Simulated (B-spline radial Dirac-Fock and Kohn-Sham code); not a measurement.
Compton profile of Cf⁵²⁺

System: the Cf⁵²⁺ ion in the configuration 1s2 2s2 2p6 3s2 3p6 3d10 4s2 4p6 4d10.

Input of the calculation (task.json; shells as n, l, electrons):

```json
{"items": [{
  "Z": 98,
  "q": 52,
  "cfg": [[1, 0, 2], [2, 0, 2], [2, 1, 6], [3, 0, 2], [3, 1, 6], [3, 2, 10], [4, 0, 2], [4, 1, 6], [4, 2, 10]],
  "A": 251,
  "rrms": 5.8435,
  "do": ["scatter"],
  "s": [0.0, 0.05, 0.1, 0.15, 0.2, 0.25, 0.3, 0.35, 0.4, 0.45, 0.5, 0.6, 0.7, 0.8, 0.9, 1.0, 1.1, 1.2, 1.4, 1.6, 1.8, 2.0, 2.5, 3.0, 3.5, 4.0, 5.0, 6.0],
  "pz": [0, 0.1, 0.14, 0.19, 0.26, 0.35, 0.48, 0.66, 0.91, 1.2, 1.7, 2.3, 3.2, 4.4, 6.0, 8.3, 11.0, 16.0, 21.0, 29.0, 40.0],
  "hv_scatter": [5000, 8047.8, 10000, 17479.3, 20000, 50000, 100000, 200000]
}]}
```

Command: `python xray_run.py task.json out`

The computed values come from a radial finite-basis atomic code: the impulse approximation on Dirac-Fock orbitals of the configuration average with a finite nucleus. pz is in atomic units of momentum; subshell profiles are per electron, for a selection of subshells; open shells are spread over both j values by their weights.

| pz | J total | J 1s1/2 | J 2p1/2 | J 2p3/2 | J 4d5/2 |
| --- | --- | --- | --- | --- | --- |
| 0 | 1.707 | 0.00670 | 0.0115 | 0.0141 | 0.0479 |
| 0.66 | 1.702 | 0.00670 | 0.0115 | 0.0141 | 0.0479 |
| 0.91 | 1.698 | 0.00670 | 0.0115 | 0.0141 | 0.0479 |
| 1.2 | 1.691 | 0.00670 | 0.0115 | 0.0141 | 0.0479 |
| 1.7 | 1.675 | 0.00669 | 0.0115 | 0.0141 | 0.0479 |
| 2.3 | 1.647 | 0.00669 | 0.0115 | 0.0141 | 0.0478 |
| 3.2 | 1.589 | 0.00668 | 0.0115 | 0.0141 | 0.0476 |
| 4.4 | 1.481 | 0.00667 | 0.0115 | 0.0141 | 0.0464 |
| 6 | 1.289 | 0.00664 | 0.0115 | 0.0141 | 0.0419 |
| 8.3 | 0.9832 | 0.00659 | 0.0115 | 0.0140 | 0.0292 |
| 11 | 0.6954 | 0.00652 | 0.0113 | 0.0138 | 0.0137 |
| 16 | 0.4205 | 0.00632 | 0.0109 | 0.0129 | 0.00316 |
| 21 | 0.2800 | 0.00607 | 0.0101 | 0.0113 | 0.00274 |
| 29 | 0.1492 | 0.00558 | 0.00818 | 0.00822 | 0.00166 |
| 40 | 0.06862 | 0.00479 | 0.00536 | 0.00447 | 0.000448 |

J(0) = 1.707. The 4d5/2 subshell gives the largest part, 17 %.

Mean momentum ⟨p⟩ by subshell (a.u.): 1s1/2 127, 2s1/2 44.8, 2p1/2 57.8, 2p3/2 44.5, 3s1/2 22.2, 3p1/2 26.3, 3p3/2 22.4, 3d3/2 26.8, 3d5/2 25.7, 4s1/2 13.0, 4p1/2 14.6, 4p3/2 13.2, 4d3/2 14.9, 4d5/2 14.5.
